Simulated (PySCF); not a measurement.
**Computed properties of B(H)2(Cl)(NH3) (BClH₅N), SMILES BCl.N (of its parts, which are bonded in the computed structure), neutral, multiplicity 1**

B(H)2(Cl)(NH3) (BClH5N), SMILES BCl.N (of its parts, which are bonded in the computed structure), neutral, multiplicity 1. Coordinates come from a B3LYP-D3(BJ)/def2-TZVP optimisation. The values are those of a single conformer. All values are computed for the isolated molecule unless a solvent is named; none is compared with measurement here.

**Structure.** The optimised structure has Cs symmetry. All 18 harmonic modes at B3LYP-D3(BJ)/def2-TZVP (PySCF) are real, so it is a minimum.

**Vibrations.** The strongest infrared lines (harmonic, unscaled, degenerate partners summed) lie at 1153 cm⁻¹ (200 km/mol, H 80 %, B 17 %), 2569 cm⁻¹ (177 km/mol, H 88 %, B 12 %), 1354 cm⁻¹ (155 km/mol, H 84 %, N 16 %). The softest mode is at 206 cm⁻¹ and the zero-point energy is 39.8 kcal/mol.

**Electronic structure.** B3LYP/def2-TZVPD (PySCF) places the frontier levels at -7.08 and -1.02 eV, a gap of 6.06 eV, and gives a dipole moment of 6.02 D and a mean polarisability of 45.2 bohr³.

**Excitations.** TDDFT-ωB97X/def2-SVPD (PySCF) has S1 at 6.93 eV (179 nm, f = 0.000, dark); the most intense of the 10 singlets computed lies at 8.63 eV (f = 0.11). T1 (TDA) is at 6.91 eV. No vertical singlet excitation falls in the visible range (under 3.1 eV).

**NMR.** GIAO shifts at PBE0/pcSseg-2 (PySCF) (non-relativistic, atoms alike by connectivity averaged): ¹H from 3.0 to 3.3 ppm against TMS; ¹¹B at -20.0 ppm against BF3. Without spin–orbit terms, shifts of atoms bonded to Cl or Br come out too high.
